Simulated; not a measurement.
`CC#[C][Zn][Cl]`. Charge 0, multiplicity 1. For Zn the d shell is correlated and the shells below it are frozen. Scalar relativity is left out up to krypton.

```csv
atom,x (Å),y (Å),z (Å)
C1,-1.276,0.955,0.738
C2,-0.224,0.168,0.130
C3,0.656,-0.491,-0.379
Zn4,2.001,-1.497,-1.156
Cl5,3.520,-2.635,-2.034
H6,-2.260,0.569,0.462
H7,-1.198,0.935,1.827
H8,-1.219,1.997,0.413
```

(1) Give the diagnostics of a CCSD(T)/def2-TZVPP run (frozen core). (Best estimate.)

Results:

(1) Computed: T1 = 0.0138, largest single amplitude 0.028, largest double 0.035, (T) share of the correlation energy 4.0 %, 11 CCSD cycles. The RHF solution is stable towards an unrestricted one. T1 lies under the customary mark of 0.02 for closed shells.
